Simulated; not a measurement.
**Two structures, one formula**

The two ends of one reaction step of CH₆BClO, closed shell (PBE0-D4/def2-TZVP).

A:

B1  (-0.705, 0.890, -0.699)
O2  (-0.311, 0.105, 0.656)
C3  (0.514, -1.068, 0.498)
H4  (-1.125, 0.029, -1.420)
H5  (-1.468, 1.733, -0.320)
H6  (0.137, 0.742, 1.229)
Cl7  (0.882, 1.621, -1.309)
H8  (0.713, -1.482, 1.485)
H9  (-0.071, -1.764, -0.097)
H10  (1.434, -0.805, -0.023)
(Å)

B:

```csv
atom,x (Å),y (Å),z (Å)
B1,-1.1576,0.3045,-0.9095
O2,-0.1097,0.1765,-0.0752
C3,0.4490,-1.0817,0.2769
H4,-1.6579,-0.6747,-1.3894
H5,-1.5344,1.4164,-1.1264
H6,0.7529,1.5826,0.7318
Cl7,1.4632,2.4611,1.3737
H8,1.4976,-1.0928,-0.0225
H9,0.3860,-1.1997,1.3592
H10,-0.0890,-1.8922,-0.2186
```

Computed with an electronic-structure code (basis: def2-TZVPP); correlated methods freeze the cores. B3LYP uses VWN-RPA correlation.

(1) Which structure is lower at CCSD(T), and by how much? (An estimate is asked for; the value comes from the calculation.)

(2) Do the other methods give the same order? (A judgement: the text doesn't fix the answer.)

No T1 diagnostic of these runs exceeds 0.012.

Results:

(1) Computed: B, by 0.010 eV (electronic energy, against the other); a gap this small isn't resolved in one triple-zeta basis. By their contacts, A is CH₆BClO ([CH3][OH][BH2][Cl]) and B is a complex of CH₅BO ([BH2][O][CH3]) + HCl.

(2) Computed: Not all: SPW92, PBE-D4, r2SCAN-D4, PBE0-D4, r2SCAN0-D4, wB97X-V, wB97M-V, PBE-QIDH, MP2 give the other order.

| method | E(B) − E(A) (eV) |
| --- | --- |
| SPW92 | 0.217 |
| PBE-D4 | 0.010 |
| BLYP-D4 | -0.184 |
| r2SCAN-D4 | 0.040 |
| B97M-V | -0.020 |
| PBE0-D4 | 0.066 |
| B3LYP-D4 | -0.123 |
| r2SCAN0-D4 | 0.080 |
| BHLYP-D4 | -0.078 |
| CAM-B3LYP-D4 | -0.089 |
| wB97X-V | 0.017 |
| wB97M-V | 0.027 |
| B2PLYP | -0.103 |
| PBE-QIDH | 0.089 |
| RPA on PBE | -0.062 |
| HF | -0.250 |
| MP2 | 0.041 |
| CCSD | -0.038 |
| CCSD(T) | -0.010 |

Labels in which every atom is bracketed show which atoms are joined, not bond orders.

For scale, one of the runs: CCSD(T)/def2-TZVPP, 219 basis functions, launched by `dft run in.yaml --threads 4 --pin off --events-out ev --progress --plain --max-ram 9574MiB`. Time: 88 s of wall clock on 4 CPU threads of an Intel Xeon; the host was shared. Peak host memory: 3.4 GiB.
